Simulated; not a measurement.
Ideal-gas functions of `[CH3][Al]1[CH2][Zn]1` at 298.15 K and 1 bar, from a frequency run at PBE0-D4/def2-TZVP.

Molar mass 121.43 g/mol, point group C1 (symmetry number 1), electronic degeneracy 1, moments of inertia 61.1, 268.974, 315.273 u Å². Harmonic wavenumbers (cm⁻¹, unscaled): 65, 88, 119, 204, 232, 514, 566, 604, 619, 672, 738, 765, 1201, 1362, 1428, 1438, 3011, 3033, 3094, 3118, 3132.

Use S(trans) = R[1.5 ln M + 2.5 ln T − 1.1517]; rotational temperatures θ = 24.2544 K / I; S(rot) = R[ln(√π/σ · √(T³/θAθBθC)) + 1.5]; for each mode x = 1.438777 ν̃/T, S = R[x/(eˣ − 1) − ln(1 − e⁻ˣ)] and H = RT x/(eˣ − 1); 1 cm⁻¹ = 0.0119627 kJ/mol; R = 8.31446 J/(mol·K).

Question: By hand: the entropy, in J/(mol·K).

Answer: Translation 168.7. Rotation: θ = 0.397, 0.0902, 0.0769 K, giving 112.8. Vibration, mode by mode: 17.99, 15.50, 13.04, 8.77, 7.80, 2.61, 2.14, 1.85, 1.75, 1.43, 1.11, 0.99, 0.17, 0.09, 0.07, 0.06, 0.00, 0.00, 0.00, 0.00, 0.00, in all 75.4. Electronic 0.0. Sum 356.9 J/(mol·K).

Question: By hand: H − E and G − E in kJ/mol, counted from the electronic energy.

Answer: Zero-point energy ½ × 26003 × 0.0119627 = 155.5; thermal vibration 11.5; translation, rotation and pV give 4 RT = 9.9. H − E = 176.9 kJ/mol, and G − E = 176.9 − 298.15 × 356.9/1000 = 70.5 kJ/mol.

Vibration gives 21 % of the entropy, 46.5 J/(mol·K) of it from the modes under 150 cm⁻¹: soft modes count most, and the harmonic formula is weakest for them. The sum counts one conformer and one mirror image; others add a mixing term.

Wall times of runs on this molecule (9 atoms): PBE0-D4/def2-TZVP relaxation, 50 s; PBE0-D4/def2-TZVP vibrational analysis, 1.8 min. They ran on 4 threads of Arm Neoverse V1. The hosts were shared, so the times are rough. The program was a development build.
